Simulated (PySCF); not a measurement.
**Question.** Give a PBE0-D3(BJ)/def2-SVP geometry of `CS(=O)(=O)c1cccs1`.

**Answer.** 
```xyz
15
C5H6O2S2 angstrom
C     -1.8480    0.8326    0.5082
S     -1.1265   -0.4405   -0.5109
O     -1.5767   -0.2099   -1.8787
O     -1.3361   -1.7129    0.1705
C      0.6045   -0.1062   -0.4617
C      1.5162   -0.6987    0.3764
C      2.8294   -0.2109    0.1501
C      2.8701    0.7315   -0.8486
S      1.3291    1.0254   -1.5364
H     -1.6140    1.8129    0.0753
H     -2.9302    0.6448    0.4784
H     -1.4634    0.7363    1.5307
H      1.2328   -1.4611    1.1028
H      3.7120   -0.5459    0.6960
H      3.7426    1.2609   -1.2309
```

Orientation and origin are arbitrary. Atoms count from 1 in this order. S2 (sulfonyl sulfur) is distorted tetrahedral (angles from 104.2° to 122.1°). The C–C distances run from 1.373 Å (C5–C6, aromatic) to 1.419 Å (C6–C7, aromatic), a spread of 0.046 Å. The 5-membered ring C5–C6–C7–C8–S9 has internal angles of 90.9° to 112.7°; it is planar, 0.00 Å rms from its mean plane, widest ring torsion 1°. The C–S distances run from 1.713 Å (C8–S9, aromatic) to 1.783 Å (C1–S2, drawn single), a spread of 0.070 Å.

Bonds between heavy atoms (Å): C1–S2 1.783, S2=O3 1.458, S2=O4 1.458, S2–C5 1.764, C5–C6 1.373, C6–C7 1.419, C7–C8 1.374, C8–S9 1.713, C5–S9 1.721.

Level of theory: PBE0-D3(BJ)/def2-SVP geometry optimisation, gas phase (PySCF).

Point group: C1 (no symmetry element, even within 0.4 Å). PBE0-D3(BJ)/def2-SVP frequencies: not computed here. The numbers are those of one conformer (C1–S2–C5–C6 96°).

The run took 2.6 min on an Arm Neoverse V2 with one thread, shared host. These figures are those of the optimisation.
